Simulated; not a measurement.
Reactions of C2H7BOSi, SMILES `BOC(=C)[SiH3]`.

Program: an electronic-structure code. Geometries: PBE0-D4/def2-TZVP. ΔE: electronic, gas phase. CBS: MP2 limit from def2 TZ/QZ plus the TZ coupled-cluster correction, frozen cores. This one scheme is used for every species. DFT in def2-TZVPP. For Ge, Se outer-core shells are correlated without core-valence functions, which leaves a few kJ/mol of doubt a bond. Scalar relativity is left out up to krypton. One conformer a species, not always the lowest.

```json
{"reaction": "`BOC(=C)[SiH3]` + GeH₄ → `BO[C](=C)[GeH3]` + SiH₄", "CCSD(T)/CBS(def2) (kJ/mol)": "8"}
{"reaction": "`BOC(=C)[SiH3]` + `CC[SeH]` → `B[Se]CC` + `C=C(O)[SiH3]`", "CCSD(T)/CBS(def2) (kJ/mol)": "?"}
{"reaction": "`BOC(=C)[SiH3]` + CH₃OH → `C=C([SiH3])OC` + `BO`", "CCSD(T)/CBS(def2) (kJ/mol)": "-25"}
{"reaction": "`BOC(=C)[SiH3]` + `C[SiH]1BS1` → `B[SiH]1BS1` + `C=C([SiH3])OC`", "CCSD(T)/CBS(def2) (kJ/mol)": "224"}
{"reaction": "`BOC(=C)[SiH3]` + `CC[SiH2]O` → `BC[SiH2]O` + `C=C([SiH3])OC`", "CCSD(T)/CBS(def2) (kJ/mol)": "145"}
{"reaction": "`BOC(=C)[SiH3]` + `CO[SiH](N)O` → `CO[SiH](N)O[SiH3]` + `BOC=C`", "CCSD(T)/CBS(def2) (kJ/mol)": "?"}
{"reaction": "`BOC(=C)[SiH3]` + `C=C(N)OC` → `BOC(=C)N` + `C=C([SiH3])OC`", "CCSD(T)/CBS(def2) (kJ/mol)": "8"}
{"reaction": "`BOC(=C)[SiH3]` + `C[SiH2]N(C)[SiH3]` → `BN([SiH3])[SiH2]C` + `C=C([SiH3])OC`", "CCSD(T)/CBS(def2) (kJ/mol)": "?"}
{"reaction": "`BOC(=C)[SiH3]` + `[CH3][AlH2]` → `[BH2][AlH][CH3]` + `C=C(O)[SiH3]`", "CCSD(T)/CBS(def2) (kJ/mol)": "173"}
{"reaction": "`BOC(=C)[SiH3]` + PH₃ → `[SiH3]P` + `BOC=C`", "CCSD(T)/CBS(def2) (kJ/mol)": "-28"}
```

Problem. Fill in the missing values. (Estimate.)

Solution. The calculation gave: `BOC(=C)[SiH3]` + `CC[SeH]` → `B[Se]CC` + `C=C(O)[SiH3]`: +40.2 kJ/mol; `BOC(=C)[SiH3]` + `CO[SiH](N)O` → `CO[SiH](N)O[SiH3]` + `BOC=C`: -114.5 kJ/mol; `BOC(=C)[SiH3]` + `C[SiH2]N(C)[SiH3]` → `BN([SiH3])[SiH2]C` + `C=C([SiH3])OC`: +4.0 kJ/mol.

Largest T1 diagnostic: 0.020, for `B[SiH]1BS1`.

Wall-clock times of runs on species here (4 to 16 atoms): PBE0-D4/def2-TZVPP single point (25 runs), 0.45 to 4 s each on 2 to 4 threads, plus one NVIDIA H100 GPU for 3 of the runs; PBE0-D4/def2-TZVP vibrational analysis (19 runs), 8.5 s to 3.6 min each on 2 to 4 threads, plus one NVIDIA H100 GPU for 2 of the runs. They ran on various AMD EPYC, Arm Neoverse and Intel Xeon processors (where recorded). Some hosts and some GPUs were shared, so the times are rough. The program was a development build.
